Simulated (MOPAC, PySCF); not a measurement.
Ligand exchange on a metal centre used in film growth or etching (W OH-CH3). Gas-phase values, no solvent. One relaxed conformer stands for each flexible species; it need not be the lowest.

Quantity: redistribution energy (mixed species minus the weighted end members), in eV. Semi-empirical values (MOPAC) are differences of heats of formation.

Level 1: TPSSh-D3(BJ)/def2-TZVP // BP86-D3(BJ)/def2-SVP (PySCF)
Level 2: B3LYP/6-311+G** (LANL2DZ on W) // BP86-D3(BJ)/def2-SVP (PySCF)
Level 3: PBE/6-31G* (LANL2DZ on W) // BP86-D3(BJ)/def2-SVP (PySCF)
Level 4: PM7 // BP86-D3(BJ)/def2-SVP (MOPAC)

| species | level 2 | level 3 | level 4 |
|---|---|---|---|
| 3 of 6 OH replaced by CH3: [W(OH)3(CH3)3] | -0.216 | -0.145 | 0.46 |
| 1 of 6 OH replaced by CH3: [W(OH)5(CH3)] | -0.149 | -0.104 | -0.086 |
| 5 of 6 OH replaced by CH3: [W(OH)(CH3)5] | -0.210 | -0.143 | 0.058 |
| 2 of 6 OH replaced by CH3: [W(OH)4(CH3)2] | -0.219 | -0.163 | -0.022 |

Task: What does level 1 give for each?

Result: 
- 3 of 6 OH replaced by CH3: [W(OH)3(CH3)3]: -0.149
- 1 of 6 OH replaced by CH3: [W(OH)5(CH3)]: -0.064
- 5 of 6 OH replaced by CH3: [W(OH)(CH3)5]: -0.157
- 2 of 6 OH replaced by CH3: [W(OH)4(CH3)2]: -0.113
